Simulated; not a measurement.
Reactions of `CB([SiH3])Cl`.

Isolated molecules relaxed with PBE0-D4/def2-TZVP; ΔE leaves out vibrations. CBS: MP2 limit from def2 TZ/QZ plus the TZ coupled-cluster correction, frozen cores. This one scheme is used for every species. Functionals use def2-TZVPP. def2 core potentials past Kr. For Cd, Sb, Te outer-core shells are correlated without core-valence functions, which leaves a few kJ/mol of doubt a bond. Each species was taken in one conformer, which may not be the lowest.

```tsv
reaction	PBE0-D4 (kJ/mol)	MP2/CBS(def2) (kJ/mol)	ωB97M-V (kJ/mol)	CCSD(T)/CBS(def2) (kJ/mol)
`CB([SiH3])Cl` → `BC[SiH2]Cl`	-17	-35	-29	-27
`CB([SiH3])Cl` + acetic acid → `CB(Cl)OC(C)=O` + SiH₄	-112	-125	-127	-122
`CB([SiH3])Cl` + H₂ → `[SiH3]BCl` + CH₄	-10	-7	-12	-13
`CB([SiH3])Cl` → `CB[SiH2]Cl`	12	9	9	10
`CB([SiH3])Cl` + `NC[TeH]` → `CB(Cl)CN` + `[SiH3][TeH]`	-123	-127	-127	-120
`CB([SiH3])Cl` + H–F → `CB(F)[SiH3]` + HCl	-39	-30	-46	-38
`CB([SiH3])Cl` + `C[O][Cd][NH2]` → `COB([SiH3])Cl` + `[CH3][Cd][NH2]`	-124	-132	-127	-125
`CB([SiH3])Cl` + `OCF` → `OC(F)B([SiH3])Cl` + CH₄	19	19	15	16
`CB([SiH3])Cl` + `[CH3][Sb]([NH2])[OH]` → `CB(Cl)[SiH2]O` + `[CH3][SbH][NH2]`	-47	-42	-48	-43
`CB([SiH3])Cl` + `[SiH3]N[SiH3]` → `CB(Cl)N([SiH3])[SiH3]` + SiH₄	-129	-142	-138	-134
```

Largest T1 diagnostic: 0.016, for `C[O][Cd][NH2]`.

Wall times of runs on species here: PBE0-D4/def2-TZVP vibrational analysis (20 runs), 0.15 s to 7.9 min each. They ran on 2 to 4 threads of AMD EPYC 7R13 or Arm Neoverse V1 (where recorded), plus one NVIDIA H100 GPU for one of the runs. Some shared hosts and GPUs; development build.
